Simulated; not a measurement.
Values are calculated unless marked as measured or tabulated.
Species: the rubidium ion Rb32+. Configuration: [He] 2s2 2p0.75 3d0.25 (fractional occupations, a model configuration). Level of theory: Dirac Kohn-Sham, PBE, spin-unpolarised, spherical densities, point nucleus; open shells fill j = l - 1/2 first (a radial shooting solver on a logarithmic mesh with Libxc functionals).

Radial electron density D(r) = 4 pi r^2 rho(r):

| r (bohr) | D(r) (e/bohr) |
|---|---|
| 0.003528 | 5.037 |
| 0.004343 | 7.076 |
| 0.005348 | 9.802 |
| 0.006637 | 13.50 |
| 0.008171 | 17.97 |
| 0.01014 | 23.52 |
| 0.01249 | 29.46 |
| 0.01537 | 35.43 |
| 0.01908 | 40.69 |
| 0.02349 | 43.61 |
| 0.02916 | 43.21 |
| 0.0359 | 38.96 |
| 0.0442 | 31.63 |
| 0.05485 | 23.07 |
| 0.06753 | 16.92 |
| 0.08315 | 14.89 |
| 0.1032 | 16.56 |
| 0.1271 | 18.62 |
| 0.1577 | 17.61 |
| 0.1942 | 12.98 |
| 0.239 | 7.259 |
| 0.2967 | 3.029 |
| 0.3653 | 1.126 |
| 0.4497 | 0.4049 |
| 0.5582 | 0.1173 |
| 0.6872 | 0.02298 |
| 0.8529 | 0.002163 |

D(r) has 2 maxima, at r = 0.0257, 0.134 bohr, and minima at 0.0825 bohr, inside which lie 2.18 electrons.

The run behind this took 0.05 s of wall time on one thread (processor not recorded).
